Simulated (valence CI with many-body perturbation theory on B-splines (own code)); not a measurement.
## E1 transitions of Ds²⁸⁺

Computed by configuration interaction combined with many-body perturbation theory (CI+MBPT): four valence electrons over a frozen Dirac-Fock core [Xe] 4f14 5d10, radial functions for each j: 7 s, 7 p, 7 d, 7 f, 4 g, 2 h, with the one-electron correlation potential Σ1, the two-electron term Σ2, the three-electron term Σ3, Breit, model QED; selected CI, second order for the rest, scaled by the run's own slope (own B-spline code, finite nucleus).

No measured spectrum was set against this ion. As an estimate, large intervals hold to a few tenths of a per cent, small ones and those within an open d or f shell to about a per cent. The start configuration was taken from a lighter ion of the sequence.

Lines 151 to 200 of 563 in falling wavelength, among levels below 289730 cm⁻¹, chosen from the strongest by gf and those to the six lowest levels. Wavelengths and rates use the calculated energies. Electric multipoles are in the length gauge, E1 and E2 with the static RPA response of the core. Weak lines are less certain than strong ones. Lines between different terms over intervals too small for the method are left out, as are lines whose strength nearly cancels. Where a level lies close to another of its J and parity, the split of strength between their lines is uncertain. The highest levels of a list are the least certain.

Levels are named by their leading jj configuration (3d3/2^4 stands for four electrons in 3d with j = 3/2), which in mixed levels can hold well under half, so a name can repeat and another be missing. Letters in brackets count levels of one name in rising energy.

```
λ vac (nm)                       Upper                       Lower   A (s⁻¹)  S (a.u.) with core polarisation  S without
     170.1  (5f5/2 5f7/2^2 6s) J=4 [e]      (5f5/2 5f7/2 6s^2) J=5  5.83e+03                         1.27e-04   1.88e-04
     169.9      (5f5/2 5f7/2 6s^2) J=1  (5f5/2^2 5f7/2 6s) J=2 [c]  1.80e+04                         1.31e-04   1.95e-04
     169.8   (5f5/2^2 5f7/2^2) J=5 [e]  (5f5/2^2 5f7/2 6s) J=6 [c]  6.11e+03                         1.63e-04   2.37e-04
     169.5  (5f5/2 5f7/2^2 6s) J=5 [b]   (5f5/2^2 5f7/2^2) J=6 [a]  6.55e+03                         1.73e-04   2.56e-04
     169.4     (5f5/2 5f7/2^3) J=4 [f]  (5f5/2 5f7/2^2 6s) J=3 [d]  7.90e+03                         1.71e-04   2.53e-04
     169.3   (5f5/2^2 5f7/2^2) J=3 [a]            (5f5/2^3 6s) J=3  1.15e+04                         1.92e-04   2.85e-04
     169.3     (5f5/2^3 5f7/2) J=1 [b]            (5f5/2^3 6s) J=1  1.85e+03                         1.33e-05   1.87e-05
     168.6        (5f7/2^3 6s) J=3 [b]     (5f5/2 5f7/2^3) J=2 [b]  1.33e+04                         2.20e-04   3.22e-04
     168.4        (5f7/2^3 6s) J=2 [b]     (5f5/2 5f7/2^3) J=3 [b]  4.56e+04                         5.38e-04   7.85e-04
     168.4     (5f5/2 5f7/2^3) J=1 [a]  (5f5/2^2 5f7/2 6s) J=1 [c]  1.84e+04                         1.30e-04   1.91e-04
     168.0  (5f5/2^2 5f7/2 6s) J=2 [d]     (5f5/2^3 5f7/2) J=2 [a]  2.28e+04                         2.66e-04   3.92e-04
     167.9          (5f7/2^2 6s^2) J=2  (5f5/2 5f7/2^2 6s) J=3 [b]  1.53e+04                         1.79e-04   2.66e-04
     167.2     (5f5/2 5f7/2^3) J=4 [c]  (5f5/2 5f7/2^2 6s) J=5 [a]  6.00e+03                         1.24e-04   1.88e-04
     166.7  (5f5/2 5f7/2^2 6s) J=5 [e]   (5f5/2^2 5f7/2^2) J=4 [c]  5.95e+03                         1.50e-04   2.22e-04
     166.1  (5f5/2 5f7/2^2 6s) J=5 [d]   (5f5/2^2 5f7/2^2) J=5 [a]  8.21e+03                         2.04e-04   3.04e-04
     165.4  (5f5/2^2 5f7/2 6s) J=2 [d]     (5f5/2^3 5f7/2) J=3 [a]  1.74e+04                         1.94e-04   2.89e-04
     165.2     (5f5/2 5f7/2^3) J=4 [d]  (5f5/2 5f7/2^2 6s) J=5 [a]  7.23e+03                         1.45e-04   2.10e-04
     164.7     (5f5/2 5f7/2^3) J=3 [c]  (5f5/2 5f7/2^2 6s) J=3 [a]  9.94e+03                         1.53e-04   2.22e-04
     164.2      (5f5/2 5f7/2 6s^2) J=3  (5f5/2^2 5f7/2 6s) J=4 [a]  1.74e+04                         2.67e-04   3.94e-04
     163.5        (5f7/2^3 6s) J=3 [b]     (5f5/2 5f7/2^3) J=3 [b]  8.18e+03                         1.23e-04   1.83e-04
     163.4      (5f5/2 5f7/2^2 6s) J=9   (5f5/2^2 5f7/2^2) J=8 [a]  3.42e+03                         1.40e-04   2.11e-04
     162.5     (5f5/2 5f7/2^3) J=2 [d]  (5f5/2 5f7/2^2 6s) J=1 [c]  1.51e+04                         1.60e-04   2.33e-04
     161.8   (5f5/2^2 5f7/2^2) J=6 [d]  (5f5/2^2 5f7/2 6s) J=5 [b]  9.50e+03                         2.58e-04   3.71e-04
     161.7     (5f5/2 5f7/2^3) J=2 [d]  (5f5/2 5f7/2^2 6s) J=3 [c]  2.96e+04                         3.09e-04   4.57e-04
     161.1  (5f5/2 5f7/2^2 6s) J=5 [c]     (5f5/2^3 5f7/2) J=4 [c]  5.59e+03                         1.27e-04   1.87e-04
     161.0        (5f7/2^3 6s) J=3 [c]   (5f5/2^2 5f7/2^2) J=4 [h]  2.48e+04                         3.57e-04   5.21e-04
     160.4  (5f5/2 5f7/2^2 6s) J=4 [b]     (5f5/2^3 5f7/2) J=4 [b]  1.07e+04                         1.96e-04   2.85e-04
     160.3            (5f7/2^3 6s) J=6      (5f5/2 5f7/2 6s^2) J=6  1.05e+04                         2.77e-04   4.21e-04
     159.2  (5f5/2 5f7/2^2 6s) J=3 [d]   (5f5/2^2 5f7/2^2) J=4 [c]  3.92e+04                         5.46e-04   8.14e-04
     159.1  (5f5/2 5f7/2^2 6s) J=3 [d]   (5f5/2^2 5f7/2^2) J=3 [b]  1.41e+04                         1.96e-04   2.93e-04
     159.0  (5f5/2 5f7/2^2 6s) J=4 [e]   (5f5/2^2 5f7/2^2) J=4 [b]  3.35e+04                         5.98e-04   8.76e-04
     157.7   (5f5/2^2 5f7/2^2) J=4 [g]  (5f5/2^2 5f7/2 6s) J=4 [d]  1.51e+04                         2.63e-04   3.92e-04
     157.5          (5f5/2^2 6s^2) J=4            (5f5/2^3 6s) J=4  7.93e+03                         1.38e-04   2.06e-04
     157.5        (5f7/2^3 6s) J=3 [b]     (5f5/2 5f7/2^3) J=4 [c]  8.77e+03                         1.18e-04   1.77e-04
     157.0  (5f5/2 5f7/2^2 6s) J=3 [c]   (5f5/2^2 5f7/2^2) J=3 [a]  2.12e+04                         2.83e-04   4.17e-04
     156.2     (5f5/2 5f7/2^3) J=7 [b]  (5f5/2 5f7/2^2 6s) J=7 [a]  7.32e+03                         2.07e-04   3.12e-04
     155.6  (5f5/2 5f7/2^2 6s) J=7 [c]     (5f5/2^3 5f7/2) J=6 [b]  1.01e+04                         2.81e-04   4.17e-04
     154.8     (5f5/2 5f7/2^3) J=7 [c]  (5f5/2 5f7/2^2 6s) J=7 [b]  8.79e+03                         2.41e-04   3.59e-04
     154.5          (5f7/2^2 6s^2) J=6  (5f5/2 5f7/2^2 6s) J=7 [a]  9.95e+03                         2.35e-04   3.52e-04
     154.4      (5f5/2 5f7/2 6s^2) J=2  (5f5/2^2 5f7/2 6s) J=2 [b]  2.72e+04                         2.47e-04   3.67e-04
     153.9  (5f5/2 5f7/2^2 6s) J=5 [e]   (5f5/2^2 5f7/2^2) J=5 [b]  1.20e+04                         2.37e-04   3.47e-04
     153.4   (5f5/2^2 5f7/2^2) J=5 [c]  (5f5/2^2 5f7/2 6s) J=5 [b]  1.20e+04                         2.35e-04   3.46e-04
     153.4  (5f5/2 5f7/2^2 6s) J=5 [c]   (5f5/2^2 5f7/2^2) J=6 [a]  6.01e+03                         1.18e-04   1.72e-04
     152.1     (5f5/2 5f7/2^3) J=2 [c]  (5f5/2^2 5f7/2 6s) J=3 [e]  1.94e+04                         1.68e-04   2.50e-04
     151.2     (5f5/2 5f7/2^3) J=3 [d]  (5f5/2 5f7/2^2 6s) J=2 [b]  1.23e+04                         1.47e-04   2.20e-04
     150.9   (5f5/2^2 5f7/2^2) J=4 [c]  (5f5/2^2 5f7/2 6s) J=5 [a]  1.09e+04                         1.66e-04   2.46e-04
     150.7  (5f5/2 5f7/2^2 6s) J=4 [f]   (5f5/2^2 5f7/2^2) J=3 [b]  1.91e+04                         2.91e-04   4.20e-04
     150.7  (5f5/2^2 5f7/2 6s) J=1 [c]     (5f5/2^3 5f7/2) J=1 [a]  4.08e+04                         2.07e-04   3.03e-04
     149.9      (5f5/2 5f7/2 6s^2) J=2  (5f5/2^2 5f7/2 6s) J=1 [a]  1.66e+04                         1.38e-04   2.02e-04
     149.3     (5f5/2 5f7/2^3) J=5 [e]  (5f5/2 5f7/2^2 6s) J=4 [g]  6.95e+03                         1.25e-04   1.86e-04
```

Cost: the calculation behind this needed 3 min on one thread of Intel Xeon at 2.3 GHz. The host was shared with other jobs, which can slow a run.
